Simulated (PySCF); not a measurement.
## From computed data to an observable: refractive index and permittivity of the vapour

B(H)2(Me)(SH2) (CH₇BS), SMILES BC.S (of its parts, which are bonded in the computed structure), neutral, multiplicity 1.

Geometry: PBE0-D3(BJ)/def2-SVP.

PySCF with ωB97X/def2-TZVPD gives a mean static polarisability of 55.1 bohr³ and a dipole moment of 3.52 D. Take an ideal gas at 298.15 K and 0.01 bar, whether or not the substance is that volatile.

**Question.** Work out n − 1 in the optical limit and the static ε − 1.

**Answer.** 
Polarisability volume α' = 55.1 × 0.148185 = 8.16 Å³. Number density N = p/kT = 2.43e-7 Å⁻³.
Dilute limit of Lorentz–Lorenz: n − 1 = 2π N α' = 1.2e-5.
Orientation term of Debye: μ²/(3kT) = 8.098 Å³ × μ²(D²) = 100.33 Å³.
ε − 1 = 4π N (α' + μ²/3kT) = 0.00033. Orientation of the dipole supplies 92 % of the static response; it can't follow optical fields. Vibrational polarisation and dispersion are left out.
